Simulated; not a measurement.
Results of a calculation; reference values are marked as such.
Problem. Ts, configuration [Rn] 5f14 6d10 7s1 7p5 6f1 (a chosen configuration; the ground configuration is not known). Level of theory: Dirac Kohn-Sham, PBEsol, spin-unpolarised, spherical densities, point nucleus; open shells are shared between the two j in proportion to 2j + 1 (a radial shooting solver on a logarithmic mesh with Libxc functionals).

Spin-orbit splittings of the eigenvalues, e(l+1/2) - e(l-1/2), with zeta = 2 splitting/(2l+1) and mean radii in bohr:

shell  occ.  splitting (eV)  zeta (eV)  <r> j=l-1/2  <r> j=l+1/2
2p        6           14180       9450      0.02788      0.04239
3p        6            3461       2307      0.09005       0.1160
3d       10           547.0      218.8      0.09855       0.1053
4p        6            1001      667.5       0.2056       0.2523
4d       10           150.8      60.32       0.2432       0.2550
4f       14               ?          ?       0.2338       0.2393
5p        6           296.6      197.8       0.4182       0.5074
5d       10           39.88      15.95       0.5310       0.5559
5f       14           9.135      2.610       0.6204       0.6349
6p        6           69.47      46.32       0.8652        1.080
6d       10           6.344      2.538        1.301        1.383
6f        1       0.0003744  0.0001070        16.97        16.99
7p        5           9.155      6.103        2.116        2.827
7d        0          0.2691     0.1076        5.097        5.614

Estimate the 4f splitting.

Solution. 45.01 eV (zeta = 12.86 eV).

The calculation behind this took 0.3 s of wall time on one thread (processor not recorded).
